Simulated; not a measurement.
Br+, 34 electrons, occupied as [Ar] 3d10 4s2 4p4.

Calculated with a radial shooting solver on a logarithmic mesh with Libxc functionals: Dirac Kohn-Sham, B86b exchange with PBE correlation, spin-unpolarised, spherical densities, finite nucleus; open shells are shared between the two j in proportion to 2j + 1; Fermi nuclear charge, rms radius 4.1629 fm.

Energy parts (eV):
part                       energy
total                  -70927.878
kinetic                 72731.364
electron-nucleus      -170929.968
Hartree                 29782.929
exchange-correlation    -2512.202

Orbitals (lengths in bohr, moments of r in powers of bohr; <r^-3> diverges for s and p1/2):
orbital     occ.  eigenvalue (eV)       <r^4>     <r^2>  <r^-3>   <1/r>
1s1/2          2        -13326.91  0.00001560  0.002460       -   35.66
2s1/2          2        -1743.823    0.003098   0.04229       -   7.956
2p1/2          2        -1571.436    0.002133   0.03251       -   7.923
2p3/2          4        -1523.915    0.002307   0.03395    1299   7.663
3s1/2          2        -249.2659      0.1943    0.3496       -   2.606
3p1/2          2        -189.3216      0.2241    0.3635       -   2.488
3p3/2          4        -182.4843      0.2412    0.3771   188.6   2.426
3d3/2          4         -78.5661      0.3995    0.4281   23.85   2.163
3d5/2          6         -77.4799      0.4107    0.4340   23.06   2.147
4s1/2          2         -30.4150       14.68     3.045       -  0.8140
4p1/2    1.33333         -17.8747       31.81     4.342       -  0.6795
4p3/2    2.66667         -17.3043       34.30     4.509   15.79  0.6651

The highest occupied level is 4p3/2 at -17.304 eV. The density falls to 0.001 e/bohr^3 at r = 3.82 bohr. Summed over all electrons, <r^2> = 31.45 bohr^2, which gives a Langevin (diamagnetic) susceptibility term of -24.9 x 10^-6 cm^3/mol. The electron density at the nucleus is 4.439e+04 e/bohr^3.

Run time: the calculation behind this needed 0.13 s on one thread (processor not recorded).
